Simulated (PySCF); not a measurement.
PySCF input file for C₄H₉, SMILES [CH2]C(C)C, multiplicity 2, ωB97X/def2-TZVP. Coordinates come from a B3LYP-D3(BJ)/def2-SVP optimisation. A frequency run showed that this geometry is not a minimum. The isomer is the one that the SMILES or the coordinates give; other isomers of the formula were not compared.

```python
import numpy as np
from pyscf import gto, scf, dft, lo
from pyscf.data import radii
from pyscf.prop.polarizability import uks as pol

mol = gto.M(
    atom='''
    C     0.11301076   -1.48492300    0.00000013
    C    -0.37105162   -0.06863125    0.00000001
    C     0.09251876    0.68148208   -1.26458025
    C     0.09251876    0.68148229    1.26458013
    H    -0.57142663   -2.33616748    0.00000020
    H     1.18878302   -1.68997253    0.00000014
    H    -1.47546529   -0.07833439    0.00000001
    H    -0.27917989    1.71960702   -1.26653675
    H    -0.26672664    0.18605178   -2.17971915
    H     1.19397096    0.71834766   -1.31229625
    H    -0.27917989    1.71960724    1.26653645
    H    -0.26672663    0.18605215    2.17971912
    H     1.19397096    0.71834788    1.31229613
    ''',
    basis='def2-TZVP',
    charge=0,
    spin=1,
    max_memory=1600,
    verbose=4,
)
mf = dft.UKS(mol, xc='wb97x').density_fit(auxbasis='def2-universal-jkfit')
mf.grids.level = 3
mf.conv_tol = 1e-10
mf.max_cycle = 100
mf.kernel()
fine, coarse = mf.grids, dft.Grids(mol).set(level=1).build(with_non0tab=True)
for _ in range(3):  # follow internal instabilities
    mf.grids = coarse
    mo, _, stable, _ = mf.stability(return_status=True, nroots=4)
    mf.grids = fine
    if stable:
        break
    mf.kernel(mf.make_rdm1(mo, mf.mo_occ))
mf.analyze()

# [left out here: the lines that compute and print the populations, bond orders and multipoles]
```

Log of the run:

```
PySCF version 2.14.0

[INPUT] verbose = 4
[INPUT] num. atoms = 13
[INPUT] num. electrons = 33
[INPUT] charge = 0
[INPUT] spin (= nelec alpha-beta = 2S) = 1
[INPUT] symmetry False subgroup None
[INPUT] Mole.unit = angstrom
[INPUT] Symbol           X                Y                Z      unit          X                Y                Z       unit  Magmom
[INPUT]  1 C      0.113010760000  -1.484923000000   0.000000130000 AA    0.213559385529  -2.806097786068   0.000000245664 Bohr   0.0
[INPUT]  2 C     -0.371051620000  -0.068631250000   0.000000010000 AA   -0.701185939876  -0.129694266087   0.000000018897 Bohr   0.0
[INPUT]  3 C      0.092518760000   0.681482080000  -1.264580250000 AA    0.174835117784   1.287814489999  -2.389710335034 Bohr   0.0
[INPUT]  4 C      0.092518760000   0.681482290000   1.264580130000 AA    0.174835117784   1.287814886841   2.389710108267 Bohr   0.0
[INPUT]  5 H     -0.571426630000  -2.336167480000   0.000000200000 AA   -1.079839830983  -4.414716718315   0.000000377945 Bohr   0.0
[INPUT]  6 H      1.188783020000  -1.689972530000   0.000000140000 AA    2.246474329333  -3.193585239738   0.000000264562 Bohr   0.0
[INPUT]  7 H     -1.475465290000  -0.078334390000   0.000000010000 AA   -2.788225304402  -0.148030543235   0.000000018897 Bohr   0.0
[INPUT]  8 H     -0.279179890000   1.719607020000  -1.266536750000 AA   -0.527573531586   3.249586309679  -2.393407584197 Bohr   0.0
[INPUT]  9 H     -0.266726640000   0.186051780000  -2.179719150000 AA   -0.504040299725   0.351586909188  -4.119072221970 Bohr   0.0
[INPUT] 10 H      1.193970960000   0.718347660000  -1.312296250000 AA    2.256278115084   1.357480339622  -2.479880506794 Bohr   0.0
[INPUT] 11 H     -0.279179890000   1.719607240000   1.266536450000 AA   -0.527573531586   3.249586725419   2.393407017279 Bohr   0.0
[INPUT] 12 H     -0.266726630000   0.186052150000   2.179719120000 AA   -0.504040280828   0.351587608386   4.119072165278 Bohr   0.0
[...]
spin_pop of  11 H 3s        0.00002
spin_pop of  11 H 2px      -0.00000
spin_pop of  11 H 2py       0.00000
spin_pop of  11 H 2pz       0.00000
spin_pop of  12 H 1s       -0.00164
spin_pop of  12 H 2s        0.00009
spin_pop of  12 H 3s        0.00001
spin_pop of  12 H 2px       0.00000
spin_pop of  12 H 2py      -0.00000
spin_pop of  12 H 2pz       0.00000
 ** Mulliken Spin Density (per atom)  **
spin density of  0 C =      1.03209
spin density of  1 C =     -0.04697
spin density of  2 C =      0.03455
spin density of  3 C =      0.03455
spin density of  4 H =     -0.03107
spin density of  5 H =     -0.03037
spin density of  6 H =      0.00174
spin density of  7 H =      0.00623
spin density of  8 H =     -0.00195
spin density of  9 H =     -0.00154
spin density of  10 H =      0.00623
spin density of  11 H =     -0.00195
spin density of  12 H =     -0.00154
 ** Mulliken pop alpha/beta on meta-lowdin orthogonal AOs **
 ** Mulliken pop       alpha | beta **
pop of  0 C 1s        0.99995 | 0.99996
pop of  0 C 2s        0.56017 | 0.51417
pop of  0 C 3s        0.00103 | 0.00096
pop of  0 C 4s        0.00018 | 0.00009
pop of  0 C 5s        0.00001 | 0.00001
pop of  0 C 2px       0.56480 | 0.54099
pop of  0 C 2py       0.53689 | 0.51417
pop of  0 C 2pz       0.96117 | 0.03483
pop of  0 C 3px       0.00137 | 0.00105
pop of  0 C 3py       0.00167 | 0.00146
pop of  0 C 3pz       0.01321 | 0.00030
pop of  0 C 4px       0.00010 | 0.00009
pop of  0 C 4py       0.00015 | 0.00019
pop of  0 C 4pz       0.00044 | 0.00002
pop of  0 C 3dxy      0.00069 | 0.00062
pop of  0 C 3dyz      0.00033 | 0.00006
pop of  0 C 3dz^2     0.00034 | 0.00146
pop of  0 C 3dxz      0.00001 | 0.00001
pop of  0 C 3dx2-y2    0.00083 | 0.00076
pop of  0 C 4dxy      0.00016 | 0.00018
pop of  0 C 4dyz      0.00016 | 0.00004
pop of  0 C 4dz^2     0.00003 | 0.00008
pop of  0 C 4dxz      0.00001 | 0.00001
pop of  0 C 4dx2-y2    0.00008 | 0.00010
pop of  0 C 4f-3      0.00013 | 0.00010
pop of  0 C 4f-2      0.00001 | 0.00001
pop of  0 C 4f-1      0.00008 | 0.00025
pop of  0 C 4f+0      0.00008 | 0.00001
pop of  0 C 4f+1      0.00010 | 0.00026
pop of  0 C 4f+2      0.00000 | 0.00000
pop of  0 C 4f+3      0.00036 | 0.00026
pop of  1 C 1s        0.99996 | 0.99996
pop of  1 C 2s        0.48040 | 0.48749
pop of  1 C 3s        0.00100 | 0.00094
pop of  1 C 4s        0.00011 | 0.00011
pop of  1 C 5s        0.00001 | 0.00001
pop of  1 C 2px       0.53606 | 0.54150
pop of  1 C 2py       0.48585 | 0.50840
pop of  1 C 2pz       0.48846 | 0.50210
pop of  1 C 3px       0.00107 | 0.00102
pop of  1 C 3py       0.00112 | 0.00105
pop of  1 C 3pz       0.00119 | 0.00072
pop of  1 C 4px       0.00012 | 0.00012
pop of  1 C 4py       0.00008 | 0.00007
pop of  1 C 4pz       0.00011 | 0.00004
pop of  1 C 3dxy      0.00033 | 0.00031
pop of  1 C 3dyz      0.00113 | 0.00022
pop of  1 C 3dz^2     0.00048 | 0.00053
pop of  1 C 3dxz      0.00033 | 0.00030
pop of  1 C 3dx2-y2    0.00068 | 0.00066
pop of  1 C 4dxy      0.00008 | 0.00008
pop of  1 C 4dyz      0.00011 | 0.00007
pop of  1 C 4dz^2     0.00015 | 0.00015
pop of  1 C 4dxz      0.00007 | 0.00006
pop of  1 C 4dx2-y2    0.00017 | 0.00017
pop of  1 C 4f-3      0.00004 | 0.00003
pop of  1 C 4f-2      0.00002 | 0.00002
pop of  1 C 4f-1      0.00027 | 0.00027
pop of  1 C 4f+0      0.00000 | 0.00000
pop of  1 C 4f+1      0.00017 | 0.00016
pop of  1 C 4f+2      0.00001 | 0.00001
pop of  1 C 4f+3      0.00031 | 0.00029
pop of  2 C 1s        0.99995 | 0.99995
pop of  2 C 2s        0.52051 | 0.51010
pop of  2 C 3s        0.00090 | 0.00086
pop of  2 C 4s        0.00047 | 0.00029
pop of  2 C 5s        0.00002 | 0.00001
pop of  2 C 2px       0.55966 | 0.55540
pop of  2 C 2py       0.55122 | 0.54465
pop of  2 C 2pz       0.53732 | 0.52505
pop of  2 C 3px       0.00099 | 0.00089
pop of  2 C 3py       0.00116 | 0.00088
pop of  2 C 3pz       0.00112 | 0.00108
pop of  2 C 4px       0.00009 | 0.00009
pop of  2 C 4py       0.00010 | 0.00009
pop of  2 C 4pz       0.00013 | 0.00012
pop of  2 C 3dxy      0.00026 | 0.00024
pop of  2 C 3dyz      0.00052 | 0.00051
pop of  2 C 3dz^2     0.00058 | 0.00051
pop of  2 C 3dxz      0.00023 | 0.00021
pop of  2 C 3dx2-y2    0.00079 | 0.00063
pop of  2 C 4dxy      0.00004 | 0.00004
pop of  2 C 4dyz      0.00008 | 0.00007
pop of  2 C 4dz^2     0.00013 | 0.00014
pop of  2 C 4dxz      0.00007 | 0.00007
pop of  2 C 4dx2-y2    0.00014 | 0.00013
pop of  2 C 4f-3      0.00003 | 0.00002
pop of  2 C 4f-2      0.00001 | 0.00001
pop of  2 C 4f-1      0.00039 | 0.00034
pop of  2 C 4f+0      0.00001 | 0.00001
pop of  2 C 4f+1      0.00018 | 0.00018
pop of  2 C 4f+2      0.00001 | 0.00001
pop of  2 C 4f+3      0.00034 | 0.00033
pop of  3 C 1s        0.99995 | 0.99995
pop of  3 C 2s        0.52051 | 0.51010
pop of  3 C 3s        0.00090 | 0.00086
pop of  3 C 4s        0.00047 | 0.00029
pop of  3 C 5s        0.00002 | 0.00001
pop of  3 C 2px       0.55966 | 0.55540
pop of  3 C 2py       0.55122 | 0.54465
pop of  3 C 2pz       0.53732 | 0.52505
pop of  3 C 3px       0.00099 | 0.00089
pop of  3 C 3py       0.00116 | 0.00088
pop of  3 C 3pz       0.00112 | 0.00108
pop of  3 C 4px       0.00009 | 0.00009
pop of  3 C 4py       0.00010 | 0.00009
pop of  3 C 4pz       0.00013 | 0.00012
pop of  3 C 3dxy      0.00026 | 0.00024
pop of  3 C 3dyz      0.00052 | 0.00051
pop of  3 C 3dz^2     0.00058 | 0.00051
pop of  3 C 3dxz      0.00023 | 0.00021
pop of  3 C 3dx2-y2    0.00079 | 0.00063
pop of  3 C 4dxy      0.00004 | 0.00004
pop of  3 C 4dyz      0.00008 | 0.00007
pop of  3 C 4dz^2     0.00013 | 0.00014
pop of  3 C 4dxz      0.00007 | 0.00007
pop of  3 C 4dx2-y2    0.00014 | 0.00013
pop of  3 C 4f-3      0.00003 | 0.00002
pop of  3 C 4f-2      0.00001 | 0.00001
pop of  3 C 4f-1      0.00039 | 0.00034
pop of  3 C 4f+0      0.00001 | 0.00001
pop of  3 C 4f+1      0.00018 | 0.00018
pop of  3 C 4f+2      0.00001 | 0.00001
pop of  3 C 4f+3      0.00034 | 0.00033
pop of  4 H 1s        0.42202 | 0.45386
pop of  4 H 2s        0.00227 | 0.00219
pop of  4 H 3s        0.00124 | 0.00111
pop of  4 H 2px       0.00016 | 0.00017
pop of  4 H 2py       0.00027 | 0.00030
pop of  4 H 2pz       0.00061 | 0.00000
pop of  5 H 1s        0.42734 | 0.45838
pop of  5 H 2s        0.00202 | 0.00197
pop of  5 H 3s        0.00120 | 0.00107
pop of  5 H 2px       0.00042 | 0.00045
pop of  5 H 2py       0.00003 | 0.00003
pop of  5 H 2pz       0.00054 | 0.00000
pop of  6 H 1s        0.44880 | 0.44709
pop of  6 H 2s        0.00187 | 0.00186
pop of  6 H 3s        0.00104 | 0.00105
pop of  6 H 2px       0.00042 | 0.00042
pop of  6 H 2py       0.00003 | 0.00003
pop of  6 H 2pz       0.00004 | 0.00003
pop of  7 H 1s        0.44831 | 0.44212
pop of  7 H 2s        0.00164 | 0.00164
pop of  7 H 3s        0.00101 | 0.00100
pop of  7 H 2px       0.00007 | 0.00005
pop of  7 H 2py       0.00038 | 0.00036
pop of  7 H 2pz       0.00002 | 0.00001
pop of  8 H 1s        0.44162 | 0.44388
pop of  8 H 2s        0.00199 | 0.00169
pop of  8 H 3s        0.00105 | 0.00103
pop of  8 H 2px       0.00005 | 0.00005
pop of  8 H 2py       0.00009 | 0.00009
pop of  8 H 2pz       0.00029 | 0.00029
pop of  9 H 1s        0.44555 | 0.44718
pop of  9 H 2s        0.00165 | 0.00157
pop of  9 H 3s        0.00102 | 0.00101
pop of  9 H 2px       0.00041 | 0.00041
pop of  9 H 2py       0.00002 | 0.00002
pop of  9 H 2pz       0.00002 | 0.00002
pop of  10 H 1s        0.44831 | 0.44212
pop of  10 H 2s        0.00164 | 0.00164
pop of  10 H 3s        0.00101 | 0.00100
pop of  10 H 2px       0.00007 | 0.00005
pop of  10 H 2py       0.00038 | 0.00036
pop of  10 H 2pz       0.00002 | 0.00001
pop of  11 H 1s        0.44162 | 0.44388
pop of  11 H 2s        0.00199 | 0.00169
pop of  11 H 3s        0.00105 | 0.00103
pop of  11 H 2px       0.00005 | 0.00005
pop of  11 H 2py       0.00009 | 0.00009
pop of  11 H 2pz       0.00029 | 0.00029
pop of  12 H 1s        0.44555 | 0.44718
pop of  12 H 2s        0.00165 | 0.00157
pop of  12 H 3s        0.00102 | 0.00101
pop of  12 H 2px       0.00041 | 0.00041
pop of  12 H 2py       0.00002 | 0.00002
pop of  12 H 2pz       0.00002 | 0.00002
In total            17.00000 | 16.00000
 [note: PySCF takes these on meta-Lowdin orbitals]
 ** Mulliken atomic charges   ( Nelec_alpha | Nelec_beta ) **
charge of  0C =     -0.25708  (     3.64458      2.61250 )
charge of  1C =     -0.04677  (     2.99990      3.04687 )
charge of  2C =     -0.32033  (     3.17744      3.14289 )
charge of  3C =     -0.32033  (     3.17744      3.14289 )
charge of  4H =      0.11581  (     0.42656      0.45763 )
charge of  5H =      0.10654  (     0.43155      0.46191 )
charge of  6H =      0.09732  (     0.45221      0.45047 )
charge of  7H =      0.10340  (     0.45142      0.44519 )
charge of  8H =      0.10789  (     0.44508      0.44703 )
charge of  9H =      0.10113  (     0.44866      0.45020 )
charge of  10H =      0.10340  (     0.45142      0.44519 )
charge of  11H =      0.10789  (     0.44508      0.44703 )
charge of  12H =      0.10113  (     0.44866      0.45020 )
Dipole moment(X, Y, Z, Debye): -0.16545,  0.18344, -0.00000
Mulliken charges [-0.3679  0.0172 -0.3476 -0.3476  0.1488  0.1414  0.0747  0.1141  0.1208
  0.1056  0.1141  0.1208  0.1056] spin [ 0.999  -0.0475  0.0248  0.0248 -0.0186 -0.0127  0.0043  0.009   0.0025
  0.0015  0.009   0.0025  0.0015]
lowdin charges [-0.1576 -0.3585 -0.2873 -0.2873  0.109   0.1117  0.1496  0.1196  0.1205
  0.12    0.1196  0.1205  0.12  ] spin [8.607e-01 6.100e-02 2.990e-02 2.990e-02 2.400e-03 2.300e-03 3.000e-04
 4.900e-03 1.500e-03 4.000e-04 4.900e-03 1.500e-03 4.000e-04]
meta_lowdin charges [-0.2571 -0.0468 -0.3203 -0.3203  0.1158  0.1065  0.0973  0.1034  0.1079
  0.1011  0.1034  0.1079  0.1011] spin [ 1.0321 -0.047   0.0345  0.0345 -0.0311 -0.0304  0.0017  0.0062 -0.0019
 -0.0015  0.0062 -0.0019 -0.0015]
bond order C1-C2: Mayer 0.980, Wiberg (Lowdin) 1.353
bond order C1-C3: Mayer 0.006, Wiberg (Lowdin) 0.173
bond order C2-C3: Mayer 0.961, Wiberg (Lowdin) 1.206
bond order C1-C4: Mayer 0.006, Wiberg (Lowdin) 0.173
bond order C2-C4: Mayer 0.961, Wiberg (Lowdin) 1.206
bond order C3-C4: Mayer -0.013, Wiberg (Lowdin) 0.145
bond order C1-H5: Mayer 0.979, Wiberg (Lowdin) 0.946
bond order C1-H6: Mayer 0.968, Wiberg (Lowdin) 0.935
bond order C2-H7: Mayer 0.976, Wiberg (Lowdin) 0.798
bond order C3-H8: Mayer 0.978, Wiberg (Lowdin) 0.904
bond order C3-H9: Mayer 0.980, Wiberg (Lowdin) 0.908
bond order C3-H10: Mayer 0.972, Wiberg (Lowdin) 0.904
bond order C4-H11: Mayer 0.978, Wiberg (Lowdin) 0.904
bond order C4-H12: Mayer 0.980, Wiberg (Lowdin) 0.908
bond order C4-H13: Mayer 0.972, Wiberg (Lowdin) 0.904
dipole / D [-0.1654  0.1834 -0.    ] traceless quadrupole (Buckingham) / D A [[ 1.4957  0.127   0.    ]
 [ 0.127   0.0333 -0.    ]
 [ 0.     -0.     -1.529 ]]
ESP charges [-0.6442  0.7423 -0.7189 -0.7189  0.1821  0.1982 -0.0477  0.1607  0.1658
  0.177   0.1607  0.1658  0.177 ]
Isotropic polarizability 49.9752570147
Polarizability anisotropy 5.86733189818
```

The calculation finished and met its thresholds.

Cost: roughly 5 core-minutes.
